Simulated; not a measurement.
An input meant for Nb(NMe)(NMe2)3 (C₇H₂₁N₄Nb) (charge 0, singlet; atoms displaced at random, 0.15 Å in each coordinate).

```yaml
crystal:
  periodic: [true, true, true]
  atoms:
    - {symbol: Nb, position_ang: [-0.123840, 0.269511, 0.319082]}
    - {symbol: N, position_ang: [0.401972, -0.034676, 1.907500]}
    - {symbol: C, position_ang: [0.158836, -0.245844, 3.556027]}
    - {symbol: H, position_ang: [-0.581136, 1.011291, 3.900804]}
    - {symbol: H, position_ang: [-0.232513, -0.980876, 3.640907]}
    - {symbol: H, position_ang: [1.318552, 0.221330, 4.082266]}
    - {symbol: N, position_ang: [1.505508, 0.152197, -0.454855]}
    - {symbol: C, position_ang: [3.228662, 0.297566, 0.494926]}
    - {symbol: C, position_ang: [2.327207, -0.081434, -1.905758]}
    - {symbol: H, position_ang: [3.922403, -0.646846, 0.369434]}
    - {symbol: H, position_ang: [2.919471, 0.880967, 1.359674]}
    - {symbol: H, position_ang: [3.804082, 1.191458, -0.075721]}
    - {symbol: H, position_ang: [1.319870, -0.634593, -2.054696]}
    - {symbol: H, position_ang: [2.782361, 0.273101, -2.214531]}
    - {symbol: H, position_ang: [3.075310, -1.271128, -1.817270]}
    - {symbol: N, position_ang: [-1.038766, 1.552293, -0.550663]}
    - {symbol: C, position_ang: [-2.198379, 2.802966, 0.308749]}
    - {symbol: C, position_ang: [-1.114450, 2.395184, -1.699259]}
    - {symbol: H, position_ang: [-1.736481, 3.480962, 0.413139]}
    - {symbol: H, position_ang: [-1.927033, 2.201852, 1.525884]}
    - {symbol: H, position_ang: [-2.825509, 2.464863, 0.262099]}
    - {symbol: H, position_ang: [-0.520932, 1.022763, -2.451724]}
    - {symbol: H, position_ang: [-1.982001, 2.041037, -2.255624]}
    - {symbol: H, position_ang: [-0.766723, 3.029610, -1.638197]}
    - {symbol: N, position_ang: [-0.862145, -1.973223, -0.232404]}
    - {symbol: C, position_ang: [-1.379724, -2.746265, 0.138986]}
    - {symbol: C, position_ang: [-1.301238, -1.788187, -1.931541]}
    - {symbol: H, position_ang: [-2.161300, -2.807501, 0.562590]}
    - {symbol: H, position_ang: [-0.907407, -2.504476, 1.618179]}
    - {symbol: H, position_ang: [-0.919967, -3.671037, -0.045198]}
    - {symbol: H, position_ang: [-1.114963, -0.871381, -2.025144]}
    - {symbol: H, position_ang: [-0.958491, -2.519856, -2.570480]}
    - {symbol: H, position_ang: [-2.322285, -1.977783, -1.750622]}
basis:
  gaussian: {orbitals: def2-TZVP, fitting: {mean_field: def2-universal-jkfit}}
hamiltonian: {xc: {name: HF}, pseudopotentials: {relativity: scalar}}
output: {forces: true}
```

```sh
$ dft run in.yaml --threads 2 --pin off --events-out ev --progress --plain --max-ram 22528MiB --backend cuda --devices 0, --max-vram 18GiB
```

Output, abridged:

```
Error: YAML parse error: error: line 2 column 3: crystal: missing field `lattice` (a structure is typed as `lattice` and `atoms`, a molecule's as `atoms` in Å alone, or read from a run's directory, `checkpoint`)
 --> <input>:2:3
1 | crystal:
2 |   periodic: [true, true, true]
3 |   atoms:
4 |     - {symbol: Nb, position_ang: [-0.123840, 0.269511, 0.319082]}
```

In this input the species is marked periodic without a cell. The input was rejected before any iteration.

Cost: the calculation behind this (33 atoms in its input) lasted 0.05 s of wall time on one NVIDIA H100 GPU, with 2 threads of AMD EPYC 7R13. The host and GPU were shared, so the time is rough. The program was a development build.
